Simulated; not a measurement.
Relaxation path of AlGaCl4 (start arrangement: two monomers face to face). Calculation: PBE-D3(BJ)/def2-TZVP, restricted.

```xyz
6

Al     0.0000     0.0000    -1.7150
Ga     0.0000     0.0000     1.7150
Cl     2.2300     0.0000    -1.7150
Cl    -2.2300     0.0000    -1.7150
Cl     0.0000     2.2400     1.7150
Cl     0.0000    -2.2400     1.7150
```
Charge 0, spin multiplicity 1.

Energy above the end point at the optimiser's evaluations (trial steps that it rejected included):

(evaluation, kcal/mol): (1, 76.60); (2, 57.11); (3, 41.06); (4, 18.30); (5, 5.82); (6, 0.95); (7, 0.09); (8, 0.03); (9, 0.00); (10, 0.00)

Distances along the way (Å):

| evaluation | Al1–Ga2 |
|---|---|
| 1 | 3.43 |
| 2 | 3.05 |
| 4 | 2.63 |
| 6 | 2.44 |
| 8 | 2.49 |
| 10 | 2.49 |

Outcome: the atoms rearrange to a network that is three-dimensional, 5 bonds (1 Al with 3 neighbours, 4 Cl with 1 neighbour, 1 Ga with 3 neighbours), SMILES [Cl][Al]([Cl])[Ga]([Cl])[Cl]; very flat minimum (lowest mode 12 cm⁻¹; its symmetry is not resolved) (C2v). Another start of this set ends 11.1 kcal/mol lower at this level (three-dimensional, 5 bonds (1 Al with 4 neighbours, 4 Cl with 1 neighbour, 1 Ga with 2 neighbours); C3v).
